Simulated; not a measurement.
The numbers below are computed, except where a source is named.
Xe IV, 51 electrons, occupied as [Kr] 4d10 5s2 5p3 (the NIST ground configuration). Level of theory: scalar-relativistic Kohn-Sham, TASK exchange with Perdew-Wang LDA correlation, spin-polarised, spherical densities, finite nucleus; open shells are filled with parallel spins first (spin-orbit coupling, left out, can overturn this in heavy ions); meta-GGA in the generalised Kohn-Sham scheme; Fermi nuclear charge, rms radius 4.7859 fm (a radial shooting solver on a logarithmic mesh with Libxc functionals).

Local quantities along the radius. ELF = 1/(1 + alpha^2) is the electron localisation function; alpha = (tau - tau_W)/tau_unif compares the Pauli kinetic energy density with that of the uniform gas (summed over spins). tau is taken from the large components.

r (bohr)	ELF	alpha
0.001628	0.999	0.02415
0.001881	0.999	0.02471
0.002155	0.999	0.02545
0.002488	0.999	0.02649
0.002851	0.999	0.02779
0.003292	0.999	0.02955
0.003772	0.999	0.03168
0.004356	0.999	0.03459
0.004991	0.999	0.03813
0.005764	0.998	0.04300
0.006604	0.998	0.04906
0.007626	0.997	0.05764
0.008737	0.995	0.06868
0.01009	0.993	0.08495
0.01156	0.989	0.1068
0.01335	0.981	0.1406
0.0153	0.966	0.1884
0.01767	0.934	0.2654
0.02024	0.876	0.3771
0.02337	0.764	0.5561
0.02678	0.612	0.7969
0.03093	0.448	1.110
0.03543	0.347	1.370
0.04092	0.320	1.456
0.04688	0.370	1.305
0.05414	0.488	1.023
0.06203	0.618	0.7855
0.07164	0.717	0.6287
0.08207	0.751	0.5755
0.09478	0.720	0.6240
0.1086	0.614	0.7937
0.1254	0.445	1.117
0.1437	0.336	1.407
0.1659	0.349	1.365
0.1901	0.481	1.039
0.2196	0.651	0.7316
0.2515	0.746	0.5838
0.2905	0.755	0.5689
0.3328	0.654	0.7278
0.3844	0.387	1.260
0.4404	0.200	2.002
0.5086	0.256	1.704
0.5827	0.528	0.9452
0.6729	0.732	0.6047
0.7709	0.766	0.5520
0.8903	0.699	0.6555
1.02	0.548	0.9087
1.178	0.360	1.332
1.35	0.297	1.538
1.559	0.415	1.188
1.786	0.632	0.7638
2.062	0.780	0.5312
2.363	0.808	0.4882
2.729	0.741	0.5909
3.126	0.560	0.8865
3.611	0.257	1.702
4.137	0.063	3.842
4.777	0.008	10.88
5.473	0.001	35.29
6.321	0.000	156.7

On this mesh the ELF has minima near r = 0.041, 0.14, 0.44, 1.3 bohr, which separate the shells, and maxima near 0.0011 (1.00), 0.082 (0.75), 0.29 (0.76), 0.77 (0.77), 2.4 (0.81).

Self-consistent cycle (total energy in hartree, residual of the potential): 1: -7437.433016, 9e+00; 2: -7442.250304, 5e+00; 3: -7444.116315, 9e-01; 4: -7444.248150, 2e-01; 5: -7444.251775, 1e-02; 6: -7444.252098, 7e-03; 7: -7444.252103, 3e-03; 8: -7444.252101, 2e-03; 9: -7444.252099, 3e-04; 10: -7444.252093, 1e-04; 11: -7444.252095, 8e-05; 12: -7444.252095, 2e-05; 13: -7444.252095, 2e-05; 14: -7444.252095, 4e-05; 15: -7444.252095, 5e-06.

Cost: the calculation behind this took 0.34 s on one thread (processor not recorded).
